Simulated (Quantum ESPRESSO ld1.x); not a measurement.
The numbers below are computed, except where a source is named.
All-electron atom: Cf49+ in [Kr] 4d10 4f3. Level of theory: scalar-relativistic Kohn-Sham, revPBE, spin-unpolarised, spherical densities, point nucleus (ld1.x of Quantum ESPRESSO 7.5).

Unscreened Slater integrals over Kohn-Sham orbitals (eV). Empty in this configuration: 5s.

integral    value
F0(4f,4f)  89.986
F2(4f,4f)  48.410
F4(4f,4f)  31.792
F6(4f,4f)  23.329
F0(4f,4d)  85.191
F2(4f,4d)  42.383
F4(4f,4d)  27.503
G1(4f,4d)  42.495
G3(4f,4d)  29.660
G5(4f,4d)  21.900
F0(4f,4p)  85.362
F2(4f,4p)  43.011
G2(4f,4p)  33.566
G4(4f,4p)  24.811
F0(4f,4s)  88.599
G3(4f,4s)  31.566
F0(4f,5s)  59.710
G3(4f,5s)  6.3135
F0(4d,4d)  82.596
F2(4d,4d)  42.034
F4(4d,4d)  28.620
F0(4d,4p)  82.650
F2(4d,4p)  42.259
G1(4d,4p)  52.652
G3(4d,4p)  33.696
F0(4d,4s)  85.290
G2(4d,4s)  42.424
F0(4d,5s)  58.790
G2(4d,5s)  7.1190
F0(4p,4p)  82.941
F2(4p,4p)  43.082
F0(4p,4s)  85.536
G1(4p,4s)  56.859
F0(4p,5s)  58.854
G1(4p,5s)  6.2145
F0(4s,4s)  88.532
F0(4s,5s)  59.698
G0(4s,5s)  4.4705
F0(5s,5s)  49.812

Derived for the open shells (J is the average intra-shell exchange parameter used in DFT+U). 4f: F4/F2 = 0.657, F6/F2 = 0.482, J = (286 F2 + 195 F4 + 250 F6)/6435 = 4.021 eV.

The run behind this needed 0.86 s (wall time) on one thread of Intel Xeon at 2.6 GHz. The host was shared with other jobs.
